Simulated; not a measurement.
Reactions of C2H6OSi2 (`O[SiH2]C#C[SiH3]`).

Program: an electronic-structure code. Geometries: PBE0-D4/def2-TZVP. ΔE: electronic, gas phase. CCSD(T)/CBS is the MP2 limit (def2-TZVPP, def2-QZVPP) plus CCSD(T) − MP2 in def2-TZVPP, frozen cores. This one scheme is used for every species. For Ga, Ge outer-core shells are correlated without core-valence functions, which leaves a few kJ/mol of doubt a bond. Scalar relativity is left out up to krypton. Each species was taken in one conformer, which may not be the lowest.

Order these by ΔE at CCSD(T)/CBS, lowest first. (Estimate.)
A. `O[SiH2]C#C[SiH3]` + H–F → `O[SiH2]F` + `C#C[SiH3]`
B. `O[SiH2]C#C[SiH3]` + HCl → `[SiH3]C#C[SiH2]Cl` + H₂O
C. `O[SiH2]C#C[SiH3]` + `CSC` → `CSC[SiH2]O` + `C#C[SiH3]`
D. `O[SiH2]C#C[SiH3]` + `[NH2][GaH][OH]` → `[NH2][GaH][O][SiH2]O` + `C#C[SiH3]`
E. `O[SiH2]C#C[SiH3]` + GeH₄ → `O[SiH2]C#[C][GeH3]` + SiH₄
F. `O[SiH2]C#C[SiH3]` + `[CH3][Al]([OH])[OH]` → `[CH3][Al]([OH])[O][SiH3]` + `C#C[SiH2]O`
G. `O[SiH2]C#C[SiH3]` + `NCF` → `NC(F)[SiH2]O` + `C#C[SiH3]`

A (-111.1 kJ/mol), D (-94.0 kJ/mol), F (-74.9 kJ/mol), B (-4.6 kJ/mol), E (+16.8 kJ/mol), C (+36.9 kJ/mol), G (+67.0 kJ/mol).

Largest T1 diagnostic: 0.014, for `[NH2][GaH][OH]`.

Wall times of runs on species here (2 to 13 atoms): PBE0-D4/def2-TZVPP single point (19 runs), 0.15 to 7 s each; PBE0-D4/def2-TZVP vibrational analysis (17 runs), 0.8 s to 5.9 min each. They ran on 2 to 4 threads of various Arm Neoverse and Intel Xeon processors (where recorded). Some hosts were shared, so the times are rough. The program was a development build.
